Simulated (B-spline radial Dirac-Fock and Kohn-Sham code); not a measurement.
## The Sn-like isoelectronic sequence (50 electrons), Z = 84 to 93

The computed values come from a radial B-spline solver: Dirac-Fock ΔSCF + Breit + QED. Binding energies in eV, tabulated ground configurations ([Kr] 4d10 4f4 throughout). Correlation energy is missing from these numbers.

| ion | 3p3/2 | 3d5/2 | 4p3/2 | outermost level | NIST ionisation energy |
| --- | --- | --- | --- | --- | --- |
| Po³⁴⁺ | 4588.9 | 3975.4 | 1878.4 | 1354.6 (4f) | 1380 ± 70 |
| At³⁵⁺ | 4760.7 | 4131.7 | 1963.5 | 1426.8 (4f) | 1450 ± 70 |
| Rn³⁶⁺ | 4935.8 | 4291.0 | 2050.4 | 1500.6 (4f) | 1520 ± 80 |
| Fr³⁷⁺ | 5114.3 | 4453.2 | 2139.3 | 1576.2 (4f) | 1600 ± 80 |
| Ra³⁸⁺ | 5296.2 | 4618.5 | 2230.0 | 1653.5 (4f) | 1680 ± 80 |
| Ac³⁹⁺ | 5481.4 | 4786.8 | 2322.5 | 1732.6 (4f) | 1750 ± 90 |
| Th⁴⁰⁺ | 5670.0 | 4958.0 | 2417.0 | 1813.3 (4f) | 1830 ± 90 |
| Pa⁴¹⁺ | 5862.0 | 5132.3 | 2513.3 | 1895.8 (4f) | 1910 ± 100 |
| U⁴²⁺ | ? | ? | ? | ? | ? |
| Np⁴³⁺ | 6256.1 | 5489.8 | 2711.6 | 2065.8 (4f) | 2070 ± 100 |

Q: Fill in the row of U⁴²⁺.

A: 3p3/2 6057.4, 3d5/2 5309.5, 4p3/2 2611.5, outermost 1979.9 (4f), NIST 1990 ± 100 eV.

NIST's values are for the lowest levels; a dash marks a value that is missing or belongs to another shell. Their kind here: theoretical. Where a p, d or f shell is open in either ion the computed value averages over both j values and all terms, while the table refers to the lowest levels; that difference holds spin-orbit splitting (largest in heavy or highly charged ions), term energies where several electrons share open shells, and correlation, and it can reach 10 % or more.
